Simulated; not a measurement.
## Energy profile

The step: C₃H₉Al ([CH3][CH2][CH2][AlH2]) → C₃H₆ (C=CC) + AlH₃; bonds formed: Al1–H5; bonds broken: Al1–C2, C3–H5 (atoms numbered as in the saddle structure below).

```
atom    x (Å)    y (Å)    z (Å)
 Al1  -0.6817   0.7486   1.4050
  C2   0.8985   0.8863  -0.0072
  C3  -0.0424   0.1183  -0.7010
  C4   0.1474  -1.3514  -0.9023
  H5  -1.5111  -0.0843   0.2319
  H6  -0.2257  -0.2857   2.5181
  H7  -1.3228   2.1871   1.5834
  H8   1.0063   1.9380  -0.2432
  H9   1.7527   0.3862   0.4362
 H10  -0.6680   0.6232  -1.4308
 H11   0.5669  -1.8189  -0.0097
 H12  -0.7828  -1.8559  -1.1609
 H13   0.8629  -1.4916  -1.7195
```

Electronic energies by CCSD(T) at an estimated basis limit (MP2 extrapolated from triple and quadruple zeta, plus CCSD(T) − MP2 in triple zeta), on PBE0-D4/def2-TZVP structures; C$_{3}$H$_{9}$Al, singlet; no counterpoise correction. Computed with an electronic-structure code (basis: def2-TZVPP and def2-QZVPP); correlated methods freeze the cores. Extrapolation: Hartree–Fock as exp(−7.88 √X), correlation as X^−2.97.

(1) Give the profile in kJ/mol, counted from the start structure. (To be estimated.)

T1 diagnostic: at most 0.015.

Results:

(1) By the calculation:
```json
{"point": "start structure", "kJ/mol": "0.0"}
{"point": "saddle", "kJ/mol": "121.7"}
{"point": "end structure", "kJ/mol": "69.2"}
{"point": "separated: AlH$_{3}$ (Al1, H5, H6, H7; singlet) + C$_{3}$H$_{6}$ (linked as [CH2][CH][CH3]; C2, C3, C4, H8, H9, H10, H11, H12, H13; singlet)", "kJ/mol": "124.5"}
```

Such eliminations are a main way in which metal alkyl precursors decompose in metal-organic vapour deposition.

For scale, one of the runs: CCSD(T)/def2-TZVPP, 261 basis functions (an equivalent command: `dft run in.yaml --threads 4`). Hardware: 4 CPU threads, shared host. Wall time 100 s; peak host memory 6.1 GiB.
